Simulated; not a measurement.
The gradient vanishes at this geometry of C2H7NSi (drawn as [H]/N=C\[SiH2]C).

```xyz
11

H      2.2792     1.3957    -0.0134
N      2.1553     0.9847    -0.9550
C      0.9701     0.5109    -1.0858
Si    -0.4099     0.5159     0.2259
C     -0.9844    -1.2293     0.6367
H      0.7538     0.0523    -2.0702
H      0.1640     1.2010     1.4302
H     -1.5668     1.3203    -0.2880
H     -1.7829    -1.2047     1.3921
H     -1.3806    -1.7317    -0.2575
H     -0.1560    -1.8340     1.0315
```
Charge 0, spin multiplicity 1.

Question: Minimum or saddle, according to PBE/def2-TZVP, restricted?

Answer: Minimum. Modes (cm⁻¹): 69, 145, 177, 288, 469, 548, 600, 684, 738, 766, 857, 868 (the lowest ones). Another start of this set ends 0.16 kcal/mol lower at this level (same bonds; that end against this one: another conformation, C–Si–C–N torsions 0° against 121°; Cs).
